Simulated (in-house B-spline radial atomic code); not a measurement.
Configurations of Pu4+, with energies counted from [Rn] 5f4. Method: Dirac-Hartree-Fock, average of configuration, Fermi nucleus of rms radius 5.8948 fm. Calculated with an all-electron radial atomic-structure program (B-spline basis). Energies include first-order Breit, QED and recoil terms.

Occupations are held fixed; configurations that lie above the ionisation limit could autoionise.

```
                 configuration  E - E(ref) (eV)  highest orbital  its <r> (bohr)
                  [Rn] 5f3 6d1           9.0182            6d5/2           2.262
                  [Rn] 5f3 9p1           36.939            9p3/2           9.197
[Xe] 4f14 5d10 5f4 5g1 6s2 6p5           53.267            5g7/2           5.362
 [Xe] 4f14 5d9 5f4 6s2 6p6 8s1           141.09            8s1/2            5.21
 [Xe] 4f14 5d9 5f4 6s2 6p6 9p1           149.86            9p3/2           9.178
 [Xe] 4f14 5d9 5f4 6s2 6p6 7g1              154            7g7/2           12.37
```

Task: Order these further configurations by energy, lowest first.
A. [Xe] 4f14 5d10 5f4 6s2 6p5 9g1
B. [Xe] 4f14 5d10 5f4 6s2 6p5 10g1
C. [Xe] 4f14 5d9 5f4 6s2 6p6 10s1
D. [Rn] 5f3 5g1
E. [Xe] 4f14 5d9 5f4 6s2 6p6 7p1

Result: D (34.364 eV), A (62.746 eV), B (63.558 eV), E (132.41 eV), C (152.08 eV).

Task: How far above the reference does [Xe] 4f14 5d9 5f4 6s2 6p6 9s1 lie?

Result: 148.21 eV; its least bound orbital is 9s1/2 with <r> = 8.023 bohr.

Task: How far above the reference does [Rn] 5f3 7d1 lie?

Result: 27.948 eV; its least bound orbital is 7d5/2 with <r> = 4.684 bohr.

Run times: 14 timed runs behind this needed 1.6 to 7 s of wall time each (median 3.2 s), on one thread (processor not recorded).
